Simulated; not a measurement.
Values are calculated unless marked as measured or tabulated.
All-electron atom: Cs III in [Kr] 4d10 5s2 5p5.

Code: a radial shooting solver on a logarithmic mesh with Libxc functionals. Model: scalar-relativistic Kohn-Sham, revPBE, spin-unpolarised, spherical densities, finite nucleus; Fermi nuclear charge, rms radius 4.8041 fm.

Energy parts (hartree):
part                       energy
total                  -7785.8839
kinetic                 8202.8047
electron-nucleus      -18807.9921
Hartree                 3011.0632
exchange-correlation    -191.7597

Orbitals (lengths in bohr, moments of r in powers of bohr; <r^-3> diverges for s and p1/2):
orbital,occ.,eigenvalue (hartree),<r^-3>
1s,2,-1316.186,-
2s,2,-206.9931,-
2p,6,-185.7415,6586
3s,2,-43.53120,-
3p,6,-36.69202,1283
3d,10,-26.65773,176.6
4s,2,-8.71995,-
4p,6,-6.53329,262.3
4d,10,-3.34933,28.52
5s,2,-1.56453,-
5p,5,-1.05599,34.41

The highest occupied level is 5p at -28.735 eV. The density falls to 0.001 e/bohr^3 at r = 3.80 bohr.

Cost: the run behind this needed 0.24 s on one thread (processor not recorded).
